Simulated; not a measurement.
Reactions of C$_{2}$H$_{7}$ClSSi (`CS[SiH](C)Cl`).

Isolated molecules relaxed with PBE0-D4/def2-TZVP; ΔE leaves out vibrations. CCSD(T)/CBS is the MP2 limit (def2-TZVPP, def2-QZVPP) plus CCSD(T) − MP2 in def2-TZVPP, frozen cores. This one scheme is used for every species. DFT in def2-TZVPP. No spin–orbit coupling; open shells (•) take unrestricted orbitals. One conformer a species, not always the lowest.

```csv
reaction,HF/CBS(def2) (eV),ωB97X-V (eV),CCSD(T)/CBS(def2) (eV)
`CS[SiH](C)Cl` + H₂O → `C[SiH](O)Cl` + CH₃SH,-0.66,-0.42,-0.35
`CS[SiH](C)Cl` + `[NH2][AlH2]` → `C[SiH](Cl)[NH][AlH2]` + CH₃SH,-0.20,-0.04,-0.04
`CS[SiH](C)Cl` + H₂S → `CS[SiH](C)S` + HCl,0.55,0.43,0.41
`CS[SiH](C)Cl` + NH₃ → `CS[SiH](N)Cl` + CH₄,-0.70,-0.61,-0.60
`CS[SiH](C)Cl` → `C[Si]Cl` + CH₃SH,2.49,2.78,2.70
`CS[SiH](C)Cl` → `C[Si]SC` + HCl,2.84,2.96,2.82
`CS[SiH](C)Cl` + CH₃OH → `CO[SiH](Cl)SC` + CH₄,-1.17,-1.05,-1.05
`CS[SiH](C)Cl` → `[CH3]`• + `C[SiH]([S])Cl`•,1.98,3.46,3.46
`CS[SiH](C)Cl` + `NB(F)F` → `CNB(F)F` + `C[SiH](S)Cl`,0.18,0.24,0.27
`CS[SiH](C)Cl` + CH₃OH → `CO[SiH](C)Cl` + CH₃SH,-0.64,-0.45,-0.42
```

Largest T1 diagnostic: 0.014, for `C[Si]SC`.

Wall-clock times of runs on species here: PBE0-D4/def2-TZVP vibrational analysis (19 runs), 0.8 s to 4 min each. They ran on 2 to 4 threads of various AMD EPYC, Arm Neoverse and Intel Xeon processors (where recorded). Some shared hosts; development build.
